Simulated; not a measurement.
The same redistribution along the group C, Si, Ge.

Calculated with an electronic-structure code (gas phase, PBE0-D4/def2-TZVP geometries, no zero-point term in ΔE). CBS: MP2 limit from def2 TZ/QZ plus the TZ coupled-cluster correction, frozen cores. This one scheme is used for every species. Functionals use def2-TZVPP. For Br, Ge outer-core shells are correlated without core-valence functions, which leaves a few kJ/mol of doubt a bond. Scalar relativity is left out up to krypton. Each species was taken in one conformer, which may not be the lowest.

```json
{"reaction": "`FC(F)Cl` + `OB(O)Br` → `FC(F)(Cl)Br` + `OBO`", "r2SCAN-D4 (kcal/mol)": "35.5", "ωB97X-V (kcal/mol)": "35.6", "CCSD/CBS(def2) (kcal/mol)": "37.2", "ωB97M-V (kcal/mol)": "35.5", "CCSD(T)/CBS(def2) (kcal/mol)": "36.3"}
{"reaction": "`F[SiH](F)Cl` + `OB(O)Br` → `F[Si](F)(Cl)Br` + `OBO`", "r2SCAN-D4 (kcal/mol)": "-2.8", "ωB97X-V (kcal/mol)": "-2.8", "CCSD/CBS(def2) (kcal/mol)": "-3.0", "ωB97M-V (kcal/mol)": "-3.1", "CCSD(T)/CBS(def2) (kcal/mol)": "-3.0"}
{"reaction": "`[F][GeH]([F])[Cl]` + `OB(O)Br` → `[F][Ge]([F])([Cl])[Br]` + `OBO`", "r2SCAN-D4 (kcal/mol)": "1.2", "ωB97X-V (kcal/mol)": "1.1", "CCSD/CBS(def2) (kcal/mol)": "1.4", "ωB97M-V (kcal/mol)": "1.2", "CCSD(T)/CBS(def2) (kcal/mol)": "1.4"}
```

Largest T1 diagnostic: 0.013, for `OBO`.

Wall times of runs on species here (5 to 6 atoms): PBE0-D4/def2-TZVPP single point (8 runs), 1 to 4.9 s each; B97M-V/def2-TZVPP single point (7 runs), 2.4 to 10 s each; PBE0-D4/def2-TZVP relaxation (8 runs), 8 to 26 s each; PBE0-D4/def2-TZVP vibrational analysis (7 runs), 28 to 61 s each. They ran on 2 to 4 threads of AMD EPYC 7R13 or Arm Neoverse V1 (where recorded). Some hosts were shared, and the program was a development build.
